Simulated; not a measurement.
`O=CC(F)[SiH2]Cl`. Charge 0, multiplicity 1.

```xyz
10

O    -2.210    0.459    0.061
C    -1.196    0.859    0.563
C     0.025    0.005    0.736
F     1.007    0.715    1.404
Si    0.672   -0.575   -0.967
Cl    2.357   -1.691   -0.653
H    -1.074    1.905    0.917
H    -0.241   -0.878    1.329
H    -0.364   -1.408   -1.611
H     1.024    0.609   -1.780
```

**Question.** What are the harmonic wavenumbers in cm⁻¹ at PBE0-D4/def2-TZVP (finite differences of forces, unscaled)? (Estimate.)

**Answer.** Computed: 44, 92, 130, 181, 262, 369, 516, 563, 578, 654, 729, 839, 931, 959, 1069, 1103, 1170, 1297, 1391, 1828, 2258, 2281, 2927, 3058.

**Question.** Is this a minimum?

**Answer.** Yes, all 24 modes are real.

**Question.** Give the ideal-gas thermochemistry at 298.15 K and 1 bar (rigid rotor, harmonic oscillator; point group C1, symmetry number 1).

**Answer.** Zero-point energy 150.9 kJ/mol; H(298) − E = 173.2 kJ/mol; entropy 370.1 J/(mol·K), of which translation 169.2, rotation 118.9, vibration 81.9; G(298) − E = 62.9 kJ/mol. Modes under 100 cm⁻¹ are hindered rotations or soft bends, so the harmonic entropy is rough.

**Question.** Rotational constants (cm⁻¹)?

**Answer.** 0.1498, 0.0413, 0.03417.

Wall-clock times of runs on this molecule (10 atoms): PBE0-D4/def2-TZVP relaxation, 69 s; PBE0-D4/def2-TZVP vibrational analysis, 2.5 min. They ran on 4 threads of AMD EPYC 7B13. The hosts were shared with other jobs. The program was a development build.
